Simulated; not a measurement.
Fe2+, configuration [Ar] 3d6 (the NIST ground configuration). Calculated with a radial shooting solver on a logarithmic mesh with Libxc functionals: non-relativistic Kohn-Sham, PBE, spin-unpolarised, spherical densities, point nucleus.

Unscreened Slater integrals over Kohn-Sham orbitals (hartree).

integral,value
"F0(3d,3d)",0.86566
"F2(3d,3d)",0.39519
"F4(3d,3d)",0.24483
"F0(3d,3p)",0.94625
"F2(3d,3p)",0.44304
"G1(3d,3p)",0.54963
"G3(3d,3p)",0.33158
"F0(3d,3s)",0.96571
"G2(3d,3s)",0.41504
"F0(3d,2p)",1.2245
"F2(3d,2p)",0.22489
"G1(3d,2p)",0.16402
"G3(3d,2p)",0.093096
"F0(3p,3p)",1.0498
"F2(3p,3p)",0.52494
"F0(3p,3s)",1.0732
"G1(3p,3s)",0.71121
"F0(3p,2p)",1.4291
"F2(3p,2p)",0.28091
"G0(3p,2p)",0.10844
"G2(3p,2p)",0.11370
"F0(3s,3s)",1.0987
"F0(3s,2p)",1.4642
"G1(3s,2p)",0.11863
"F0(2p,2p)",3.8590
"F2(2p,2p)",1.8197

Derived for the open shells (J is the average intra-shell exchange parameter used in DFT+U). 3d: Racah B = F2/49 - 5 F4/441 = 0.005289 hartree, C = 35 F4/441 = 0.01943 hartree, C/B = 3.67, F4/F2 = 0.620, J = (F2 + F4)/14 = 0.04572 hartree.

The calculation behind this took 0.06 s of wall time on one thread of Arm Neoverse V2. The host was shared, so the time is rough.
